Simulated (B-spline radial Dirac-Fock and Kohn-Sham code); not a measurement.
# Atomic SCF run for Pu²⁺

ΔSCF core binding energies without Breit or QED terms, calculated with a B-spline atomic structure program.

Input (task.json):

```json
{"items": [{"Z": 94, "q": 2, "cfg": [[1, 0, 2], [2, 0, 2], [2, 1, 6], [3, 0, 2], [3, 1, 6], [3, 2, 10], [4, 0, 2], [4, 1, 6], [4, 2, 10], [4, 3, 14], [5, 0, 2], [5, 1, 6], [5, 2, 10], [5, 3, 6], [6, 0, 2], [6, 1, 6]], "A": 244, "rrms": 5.8948, "do": "settings", "holes": ["K", "L3", "M5"],
  "settings": [{"rel": "dirac", "method": "pbe,pbe", "nuc": "fermi", "radius_factor": 1.0, "rmax": 45.0, "h": 0.3, "order": 8, "points": 10, "c_factor": 1.0, "maxit": 60, "damp": 0.5, "ndamp": 3, "tol": 1e-08}]}]}
```

Command: `python xray2_run.py task.json out`

Ground-state iterations:

```
iter   energy (Ha)        error
   1   -29654.40549208  4.03e+00
   2   -29661.84195289  6.57e-01
   3   -29668.52250569  1.61e-01
   4   -29668.94448304  4.48e-02
   5   -29668.97832121  2.92e-02
   6   -29668.98981690  8.82e-03
   7   -29668.99010862  6.23e-03
   8   -29668.99122504  7.44e-04
   9   -29668.99123988  6.61e-06
  10   -29668.99123988  2.88e-07
```

The ground state converged in 10 iterations, with total energy -29668.99124 Ha, virial ratio 1.80831 and highest orbital energy -14.63 eV. ΔSCF binding energies: K (1s) 122682.7 eV, L3 (2p3/2) 18077.3 eV, M5 (3d5/2) 3773.1 eV.
